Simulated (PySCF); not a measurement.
## Structure elucidation problem

An unknown has the formula C5H10NPSi. Its calculated NMR data are:

$^{1}$H NMR (500 MHz, computed): δ 8.79 (m, 1H), 8.73 (m, 1H), 6.77 (m, 1H), 6.26 (m, 1H), 5.87 (m, 1H), 5.64 (m, 1H), 5.48 (m, 1H), 5.36 (m, 1H), 1.46 (m, 2H).

$^{13}$C{$^{1}$H} NMR (computed): δ 173.7, 152.4, 149.4, 140.1, 124.4.

- geometry: GFN2-xTB
- σ from GIAO-PBE0/pcSseg-1
- program: PySCF
- gas phase, one conformer, fast rotation and ring inversion assumed for equivalent nuclei, non-relativistic

References, each an isolated molecule treated in the same way: $^{1}$H, $^{13}$C vs TMS.

Which candidate is it?
A. C=C[C@@H](C#N)[Si@@H](C)P
B. N#C[C@@H]1CC[C@H]1[SiH2]P
C. C[C@@]1(C#N)C[C@H]1[SiH2]P
D. C=CC(=C)[Si@H](P)N=C

Answers

D. 

- 5 carbon signals for 5 carbons: no two carbons are equivalent.
- Carbon types of the structure: 1 × C, 1 × CH, 3 × CH2, leaving 3 H on heteroatoms.
- δC 173.7: C=N carbon.
- δC 152.4: fully substituted alkene carbon; as expected for a trigonal carbon in a double bond.
- δC 149.4: alkene CH; the olefinic region.
- δC 140.1, 124.4: terminal =CH2 carbon; as expected for a trigonal carbon in a double bond.
- δH 8.79, 8.73: hydrogen on a C=N carbon.

The others: C=C[C@@H](C#N)[Si@@H](C)P would give 7 signals for carbon-bound and other non-exchanging H, not 9; C[C@@]1(C#N)C[C@H]1[SiH2]P would give 7 signals for carbon-bound and other non-exchanging H, not 9; N#C[C@@H]1CC[C@H]1[SiH2]P has carbons computed at 128.6, 25.0, 22.9, 22.9, 21.6, with a different DEPT pattern.

Splittings by $^{31}$P in the carbon and heteronuclear signals aren't shown, as no couplings were computed. Shifts are as computed. Against solution values, carbons near 30 ppm lie about +3 ppm off and those near 130 ppm about +5 ppm. Of 1309 compounds with measured shifts, 239 miss one by over three times the rms of a fit or turn the order of signals round; such compounds aren't used in these exercises. Multiplicities follow the n + 1 count of equivalent neighbours, as no J values were calculated; m marks all less simple cases, F and P coupling included.

Timing: 4 timed runs behind this (PBE0/pcSseg-1 NMR shielding; inputs of 18 atoms) took 35 s to 2.2 min of wall time each, on one thread of various Arm Neoverse and Intel Xeon processors. The hosts were shared with other jobs.
